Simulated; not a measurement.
The lowest singlet and triplet of C5H5 (SMILES C1=C[CH+]C=C1); geometries from B3LYP-D3(BJ)/def2-TZVP, each state relaxed from the structure named, with no frequency check.
Singlet (charge 1, multiplicity 1):
| atom | x (Å) | y (Å) | z (Å) |
|---|---|---|---|
| C | -0.5730 | -1.0565 | 0.1945 |
| C | -1.2402 | 0.0710 | -0.0983 |
| C | -0.2411 | 1.1026 | -0.2589 |
| C | 1.0954 | 0.5913 | -0.0572 |
| C | 0.9603 | -0.7149 | 0.2215 |
| H | -0.9731 | -2.0423 | 0.3850 |
| H | -2.3034 | 0.2123 | -0.2003 |
| H | -0.4671 | 2.1367 | -0.5018 |
| H | 2.0009 | 1.1712 | -0.1246 |
| H | 1.7343 | -1.4392 | 0.4326 |

A positive gap puts the triplet lower; no zero-point energy. R- takes a restricted singlet. U- takes an unrestricted singlet (broken symmetry where lower, unprojected). The triplet is unrestricted in single-reference levels. Active spaces average the two states.

Cores are frozen in the correlated methods.

The values were computed with an electronic-structure code (Gaussian orbitals). Values without a source in brackets are computed.

| level | gap E(singlet) − E(triplet), vertical, at the singlet's geometry (kJ/mol) |
|---|---|
| U-PBE/def2-TZVPP (spin-contaminated) | -23.9 |
| U-BHLYP/def2-TZVPP (spin-contaminated) | -27.4 |
| R-wB97X-V/def2-TZVPP | -29.2 |
| R-wB97M-V/def2-TZVPP | -33.8 |
| R-SCS-MP2/cc-pVDZ | -36.1 |
| R-CCSD/cc-pVTZ | -31.1 |
| FIC-NEVPT4(SD) on SA-CASSCF(4,5)/cc-pVDZ | -38.8 |
| FIC-MRCISD+Q on SA-CASSCF(4,5)/cc-pVDZ | -40.5 |
| FIC-MRCISD+Q on SA-CASSCF(4,5)/cc-pVTZ | ? |

**Question.** Complete the blanks.

**Answer.** 
- FIC-MRCISD+Q on SA-CASSCF(4,5)/cc-pVTZ, gap E(singlet) − E(triplet), vertical, at the singlet's geometry (kJ/mol): -41.7

Doubts at one or more of the structures used: a restricted determinant that unrestricted orbitals would lower (R-wB97X-V/def2-TZVPP, R-wB97M-V/def2-TZVPP, R-SCS-MP2/cc-pVDZ, R-CCSD/cc-pVTZ).

The program is an electronic-structure code.
